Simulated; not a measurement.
Results of a calculation; reference values are marked as such.
Species: Ac57+. Configuration: [Ar] 3d10 4s2 4p2.

Level of theory: scalar-relativistic Kohn-Sham, exchange-only LDA, spin-polarised, spherical densities, point nucleus; open shells are filled with parallel spins first (spin-orbit coupling, left out, can overturn this in heavy ions) (a radial shooting solver on a logarithmic mesh with Libxc functionals).

Energy parts (eV):
| part | energy |
|---|---|
| total | -627498.29 |
| kinetic | 739678.91 |
| electron-nucleus | -1465525.95 |
| Hartree | 106423.90 |
| exchange | -8075.15 |

Orbitals (lengths in bohr, moments of r in powers of bohr):
| orbital | occ. | eigenvalue (eV) | <r^2> | <r^4> |
|---|---|---|---|---|
| 1s up | 1 | -110366.0 | 0.0002869 | 2.329e-07 |
| 1s down | 1 | -110362.9 | 0.0002869 | 2.329e-07 |
| 2s up | 1 | -23038.05 | 0.004293 | 0.00003216 |
| 2s down | 1 | -23036.13 | 0.004293 | 0.00003216 |
| 2p up | 3 | -19875.39 | 0.003773 | 0.00002831 |
| 2p down | 3 | -19872.83 | 0.003774 | 0.00002832 |
| 3s up | 1 | -8043.434 | 0.02668 | 0.001062 |
| 3s down | 1 | -8040.463 | 0.02667 | 0.001060 |
| 3p up | 3 | -7149.282 | 0.02795 | 0.001204 |
| 3p down | 3 | -7145.960 | 0.02792 | 0.001201 |
| 3d up | 5 | -6370.519 | 0.02286 | 0.0008885 |
| 3d down | 5 | -6367.543 | 0.02283 | 0.0008859 |
| 4s up | 1 | -3936.648 | 0.1026 | 0.01454 |
| 4s down | 1 | -3922.864 | 0.1025 | 0.01453 |
| 4p up | 2 | -3599.455 | 0.1112 | 0.01730 |
| 4p down | 0 | -3585.496 | 0.1112 | 0.01731 |
| 4d up | 0 | -3289.970 | 0.1088 | 0.01713 |
| 4d down | 0 | -3276.661 | 0.1087 | 0.01712 |
| 5s up | 0 | -2327.429 | 0.2840 | 0.1077 |
| 5s down | 0 | -2319.603 | 0.2851 | 0.1086 |

The highest occupied level is 4p up at -3599.5 eV. For comparison, the ionisation energy in NIST's Atomic Spectra Database is 3811 eV (theoretical). In exact Kohn-Sham theory the highest level is minus the ionisation energy, but local and semilocal functionals leave it too shallow, through self-interaction and a potential that decays too fast; potentials with the right tail come closer. Summed over all electrons, <r^2> = 0.9087 bohr^2, which gives a Langevin (diamagnetic) susceptibility term of -0.72 x 10^-6 cm^3/mol. Spin moment in Bohr magnetons: 2.

The run behind this took 0.21 s on one thread (processor not recorded).
